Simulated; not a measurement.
Spin polarisation of the 4d7 shell in Rh2+. Start: [Kr] 4d(up 3.5, down 3.5); electrons of 4d are moved from spin down to spin up, other shells keep equal spins. Method: non-relativistic Kohn-Sham, PBE, spin-polarised, spherical densities, point nucleus; computed with a radial shooting solver on a logarithmic mesh with Libxc functionals. Estimate the energy gained and the exchange splitting at a moment of 3 Bohr magnetons.

Answer. At moment 3 the spin-polarisation energy is -1.643 eV and the 4d exchange splitting 2.198 eV, that is 0.733 eV per Bohr magneton; E = -I m^2/4 would give I = 0.730 eV.

Cost: of two timed runs behind this, the shorter took 0.15 s of wall time and the longer 0.16 s, on one thread (processor not recorded).
